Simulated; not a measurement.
cis-NiMe2(CO)2 (C4H6NiO2), 13 atoms. Hardware: 4 threads of AMD EPYC 7B13 on a shared host.

Correlated methods freeze 11 core orbitals; core or outer-core shells of Ni are correlated, in sets that lack core-valence functions.

Problem. How many basis functions does each of these runs have, and roughly what does it cost? CCSD(T)/def2-SVP, charge 0 singlet, energy, from earlier orbitals; BHLYP-D4/def2-TZVP, charge 0 singlet, energy, from earlier orbitals; PBE-D4/def2-SVP, charge 0 singlet, relaxation, 8 steps; PBE0-D4/def2-SVP, charge 0 singlet, energy, from earlier orbitals; HF/def2-TZVP, charge 0 singlet, energy, from earlier orbitals; PBE-D4/def2-SVP, charge 0 singlet, energy, from earlier orbitals; PBE0-D4/def2-TZVP, charge 0 singlet, energy, from earlier orbitals; r2SCAN-D4/def2-TZVP, charge 0 singlet, energy, from earlier orbitals; r2SCAN0-D4/def2-TZVP, charge 0 singlet, energy, from earlier orbitals; MP2/def2-TZVP, charge 0 singlet, energy, from earlier orbitals; PBE-D4/def2-TZVP, charge 0 singlet, energy and forces, from earlier orbitals.

Solution. Other jobs shared the machine, so times can vary by a factor of up to 3. A dash marks memory too small to be measured apart from the calling script's.

```csv
run,functions,fitting or Cholesky vectors,wall time,peak host memory (GiB)
"PBE-D4/def2-SVP, charge 0 singlet, energy, from earlier orbitals",145,1658,1.7 s,–
"PBE0-D4/def2-SVP, charge 0 singlet, energy, from earlier orbitals",145,1716,2.2 s,–
"PBE-D4/def2-TZVP, charge 0 singlet, energy and forces, from earlier orbitals",267,1733,3.5 s,–
"HF/def2-TZVP, charge 0 singlet, energy, from earlier orbitals",267,2179,4 s,0.97
"BHLYP-D4/def2-TZVP, charge 0 singlet, energy, from earlier orbitals",267,2068,5.5 s,1
"r2SCAN-D4/def2-TZVP, charge 0 singlet, energy, from earlier orbitals",267,1733,6 s,–
"PBE0-D4/def2-TZVP, charge 0 singlet, energy, from earlier orbitals",267,1824,6 s,0.94
"r2SCAN0-D4/def2-TZVP, charge 0 singlet, energy, from earlier orbitals",267,1824,7 s,0.98
"MP2/def2-TZVP, charge 0 singlet, energy, from earlier orbitals",267,1940,7.5 s,0.83
"PBE-D4/def2-SVP, charge 0 singlet, relaxation, 8 steps",145,1658,11 s,–
"CCSD(T)/def2-SVP, charge 0 singlet, energy, from earlier orbitals",145,1484,45 s,1.4
```
